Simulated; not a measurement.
The phosphorus ion P4+, configuration [Ne] 3s1 (the NIST ground configuration).

Method: non-relativistic Kohn-Sham, revPBE, spin-polarised, spherical densities, point nucleus; open shells are filled with parallel spins first; computed with a radial shooting solver on a logarithmic mesh with Libxc functionals.

Energy parts (eV):
| part | energy |
|---|---|
| total | -9173.258 |
| kinetic | 9163.088 |
| electron-nucleus | -21213.676 |
| Hartree | 3467.391 |
| exchange-correlation | -590.062 |

Orbitals (lengths in bohr, moments of r in powers of bohr; r(max) is where P^2 peaks):
| orbital | occ. | eigenvalue (eV) | <r> | r(max) |
|---|---|---|---|---|
| 1s up | 1 | -2136.733 | 0.1039 | 0.06801 |
| 1s down | 1 | -2136.510 | 0.1039 | 0.06801 |
| 2s up | 1 | -229.3411 | 0.5189 | 0.4196 |
| 2s down | 1 | -228.9624 | 0.5184 | 0.4196 |
| 2p up | 3 | -180.8298 | 0.4819 | 0.3537 |
| 2p down | 3 | -180.4590 | 0.4811 | 0.3537 |
| 3s up | 1 | -59.3391 | 1.599 | 1.435 |
| 3p up | 0 | -48.5802 | 1.723 | 1.530 |
| 4s up | 0 | -25.9877 | 3.342 | 3.267 |

The highest occupied level is 3s up at -59.339 eV. The spin density at the nucleus is 10.052 e/bohr^3 (1s 0.137, 2s -0.064, 3s 9.979), a Fermi contact field of 527 T. Virial ratio -V/T = 2.00111. Summed over all electrons, <r^2> = 5.319 bohr^2, which gives a Langevin (diamagnetic) susceptibility term of -4.21 x 10^-6 cm^3/mol. Spin moment in Bohr magnetons: 1. The electron density at the nucleus is 2191 e/bohr^3. The density falls to 0.001 e/bohr^3 at r = 2.75 bohr.

Run on one thread of a shared host, so times are rough (Arm Neoverse N1): 0.14 s of CPU time, 0.14 s wall, 15 iterations on 2476 mesh points.
